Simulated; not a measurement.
Results of a calculation; reference values are marked as such.
Species: neutral tennessine. Configuration: [Rn] 5f14 6d10 7s1.75 7p5.25 (fractional occupations, a model configuration).

Level of theory: Dirac Kohn-Sham, LDA (Slater exchange, Perdew-Wang correlation), spin-unpolarised, spherical densities, point nucleus; open shells are shared between the two j in proportion to 2j + 1 (a radial shooting solver on a logarithmic mesh with Libxc functionals).

Energy parts (eV):
total: -1464296.86
kinetic: 2312071.76
electron-nucleus: -4265903.81
Hartree: 509931.16
exchange-correlation: -20395.97

Orbitals (lengths in bohr, moments of r in powers of bohr; r(90%) holds 90 % of the orbital's charge):
| orbital | occ. | eigenvalue (eV) | r(90%) |
|---|---|---|---|
| 1s1/2 | 2 | -218965.5 | 0.0171 |
| 2s1/2 | 2 | -45583.09 | 0.0594 |
| 2p1/2 | 2 | -44150.46 | 0.0497 |
| 2p3/2 | 4 | -29984.54 | 0.0692 |
| 3s1/2 | 2 | -12335.42 | 0.146 |
| 3p1/2 | 2 | -11717.47 | 0.139 |
| 3p3/2 | 4 | -8259.043 | 0.174 |
| 3d3/2 | 4 | -7439.195 | 0.154 |
| 3d5/2 | 6 | -6892.238 | 0.162 |
| 4s1/2 | 2 | -3612.065 | 0.302 |
| 4p1/2 | 2 | -3322.615 | 0.300 |
| 4p3/2 | 4 | -2321.820 | 0.364 |
| 4d3/2 | 4 | -1919.015 | 0.359 |
| 4d5/2 | 6 | -1768.272 | 0.375 |
| 4f5/2 | 6 | -1241.252 | 0.355 |
| 4f7/2 | 8 | -1196.242 | 0.362 |
| 5s1/2 | 2 | -990.0585 | 0.580 |
| 5p1/2 | 2 | -861.0649 | 0.593 |
| 5p3/2 | 4 | -563.7274 | 0.718 |
| 5d3/2 | 4 | -390.2910 | 0.763 |
| 5d5/2 | 6 | -350.3340 | 0.799 |
| 6s1/2 | 2 | -207.7734 | 1.15 |
| 6p1/2 | 2 | -159.0304 | 1.22 |
| 5f5/2 | 6 | -142.6140 | 0.925 |
| 5f7/2 | 8 | -133.4678 | 0.946 |
| 6p3/2 | 4 | -89.4308 | 1.53 |
| 6d3/2 | 4 | -34.5738 | 1.91 |
| 6d5/2 | 6 | -28.2849 | 2.04 |
| 7s1/2 | 1.75 | -25.1284 | 2.66 |
| 7p1/2 | 1.75 | -13.0922 | 3.20 |
| 7p3/2 | 3.5 | -5.1160 | 4.66 |

The highest occupied level is 7p3/2 at -5.116 eV. The density falls to 0.001 e/bohr^3 at r = 4.92 bohr.

The calculation behind this took 0.26 s (wall time) on one thread (processor not recorded).
